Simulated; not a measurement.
Computed with an electronic-structure code on PBE0-D4/def2-TZVP structures; ΔE is electronic, products minus reactants. CBS: MP2 limit from def2 TZ/QZ plus the TZ coupled-cluster correction, frozen cores. This one scheme is used for every species. DFT in def2-TZVPP. B3LYP here is the variant with VWN-RPA as its local correlation; programs differ in this. Each species was taken in one conformer, which may not be the lowest.

`S[SiH2][SiH2]CCl` + `C#CS` → `S[SiH2]CCl` + `C#C[SiH2]S`  (formal exchange of groups at the Si–Si bond)

(1) Is it downhill or uphill in electronic energy at CCSD(T)/CBS, and by how much? (Best estimate.)

(2) What do these levels give: B3LYP-D4, ωB97M-V, HF/def2-TZVPP, HF/def2-QZVPP, SCS-MP2/def2-QZVPP, MP2/CBS(def2)? (Best estimate.)

Largest T1 diagnostic among the species: 0.013.

## Answers

(1) The program gave: Downhill: ΔE = -143.0 kJ/mol.

(2) The program gave: B3LYP-D4 -131.6, ωB97M-V -142.6, HF/def2-TZVPP -155.7, HF/def2-QZVPP -156.4, SCS-MP2/def2-QZVPP -150.3, MP2/CBS(def2) -151.3 kJ/mol.

From PBE to PBE0 (25 % exact exchange), in def2-TZVPP and without D4, ΔE moves by −8.7 kJ/mol. In def2-TZVPP, CCSD(T) changes the Hartree–Fock value by +15.2 kJ/mol (the triples alone add +2.3 kJ/mol) and MP2 changes it by +6.9 kJ/mol.

Wall-clock times of runs on species here (5 to 12 atoms): PBE0-D4/def2-TZVPP single point (4 runs), 1.9 to 4.3 s each on 2 to 4 threads; CCSD(T)/def2-QZVPP single point, 2.2 min on 2 threads. They ran on various Arm Neoverse and Intel Xeon processors (where recorded). Some hosts were shared, so the times are rough. The program was a development build.
